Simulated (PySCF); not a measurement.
## Removing the step error of a finite difference

System: C4H14AlN, singlet, at a GFN2-xTB geometry (such geometries of metal compounds can be far from the true shape), atoms displaced at random by about 0.08 Å a coordinate. Level: PySCF with HF/STO-3G, gradient. Sums are taken with unrounded values, so a last digit can differ.

Central differences of the energy along x of atom 7 gave a gradient component of -0.205886 Eh/bohr at step 0.05 and -0.216194 Eh/bohr at step 0.2 (atomic units).

Problem. Extrapolate to zero step.

Solution. The leading error of a symmetric difference goes as h², so A(h) = A0 + c h². Then c = (-0.216194 - (-0.205886))/(0.2² - 0.05²) = -0.275 (atomic units) and A0 = -0.205886 - c × 0.05² = -0.205199 Eh/bohr. The analytic value from the same program and level is -0.205205 Eh/bohr: the smaller step missed it by -0.000681, the extrapolation by 0.000006.
